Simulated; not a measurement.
Results of a calculation; reference values are marked as such.
Species: O3+. Configuration: 1s1 2s2 2p1 3s1 (not the ground configuration).

Code: a radial shooting solver on a logarithmic mesh with Libxc functionals. Model: non-relativistic Kohn-Sham, RPBE, spin-unpolarised, spherical densities, point nucleus.

Energy parts (eV):
| part | energy |
|---|---|
| total | -1334.926 |
| kinetic | 1331.975 |
| electron-nucleus | -2923.026 |
| Hartree | 377.728 |
| exchange-correlation | -121.603 |

Orbitals (lengths in bohr, moments of r in powers of bohr; r(max) is where P^2 peaks; r(90%) holds 90 % of the orbital's charge):
| orbital | occ. | eigenvalue (eV) | <r^4> | <r^2> | r(90%) | r(max) |
|---|---|---|---|---|---|---|
| 1s | 1 | -674.1287 | 0.006203 | 0.04914 | 0.341 | 0.1258 |
| 2s | 2 | -99.0755 | 1.444 | 0.9129 | 1.36 | 0.7365 |
| 2p | 1 | -86.6810 | 1.157 | 0.7591 | 1.28 | 0.6101 |
| 3s | 1 | -30.1375 | 65.91 | 6.676 | 3.53 | 2.234 |

The highest occupied level is 3s at -30.138 eV. Virial ratio -V/T = 2.00222. The electron density at the nucleus is 190.1 e/bohr^3. Summed over all electrons, <r^2> = 9.310 bohr^2, which gives a Langevin (diamagnetic) susceptibility term of -7.37 x 10^-6 cm^3/mol.

The calculation behind this took 0.03 s (wall time) on one thread (processor not recorded).
